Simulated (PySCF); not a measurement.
## Mayer bond orders and bond lengths

Compound: n,2-dimethylpropanamide, C₅H₁₁NO.
SMILES with atom numbers: `[CH3:1][NH:2][C:3](=[O:4])[CH:5]([CH3:6])[CH3:7]` (hydrogens: H8, H9, H10 on C1; H11 on N2; H12 on C5; H13, H14, H15 on C6; H16, H17, H18 on C7)

Cartesian coordinates in Å at the GFN2-xTB level; atoms count from 1:
```
atom  x, y, z in Å
C1     2.8134    0.2027    0.0115
N2     1.3994    0.2793    0.2850
C3     0.4748   -0.3661   -0.4645
O4     0.7717   -1.0747   -1.4016
C5    -0.9658   -0.0798   -0.0457
C6    -1.4336    1.1603   -0.8129
C7    -1.8481   -1.2825   -0.3636
H8     3.3535   -0.2012    0.8700
H9     2.9399   -0.4621   -0.8415
H10    3.2172    1.1872   -0.2347
H11    1.1024    0.8671    1.0467
H12   -0.9990    0.1266    1.0301
H13   -1.3756    0.9742   -1.8827
H14   -2.4646    1.3947   -0.5574
H15   -0.8133    2.0234   -0.5782
H16   -2.8930   -1.0538   -0.1676
H17   -1.7315   -1.5510   -1.4101
H18   -1.5565   -2.1382    0.2407
```

Bond orders from the PBE0/pcSseg-1 density (PySCF). Geometry: GFN2-xTB, one conformer, isolated molecule.

(1) Where do the orders between heavy atoms depart from those drawn in the SMILES?

(2) Give the Mayer order of every bond between heavy atoms, beside its length.

Answers

(1) The largest departure is 0.135, at N2–C3 (drawn single, 1.135). Drawn single, order above 1.12: N2–C3 (1.135).

(2) 
```tsv
bond	drawn as	length (Å)	Mayer order
C1–N2	single	1.442	0.940
N2–C3	single	1.354	1.135
C3–O4	double	1.212	1.905
C3–C5	single	1.527	0.901
C5–C6	single	1.531	1.012
C5–C7	single	1.525	1.042
```

Bonds between the same two heavy elements. C–N: lowest C1–N2 (0.940, 1.442 Å), highest N2–C3 (1.135, 1.354 Å). C–C: lowest C3–C5 (0.901, 1.527 Å), highest C5–C7 (1.042, 1.525 Å); in 1 of the 3 pairs the longer bond (by over 0.003 Å) has the higher order (by 0.02 or more).

And the bonds to hydrogen?

C–H: 0.94 to 0.97 (10 bonds); H–N: 0.93 (1 bond).

Sum the orders of all bonds at each heavy atom with more than one neighbour and set the sums beside the valence in the SMILES.

C1 3.829 (drawn 4), N2 3.003 (drawn 3), C3 3.941 (drawn 4), C5 3.899 (drawn 4), C6 3.905 (drawn 4), C7 3.929 (drawn 4). Orders between atoms that aren't bonded are not in these sums.

Mayer orders depend on the basis set.

Cost: the PBE0/pcSseg-1 NMR shielding run behind this (18 atoms in its input) took 12 s (wall time) on one thread of AMD EPYC 9R45, with a peak memory of 0.78 GiB. The host was shared with other jobs.
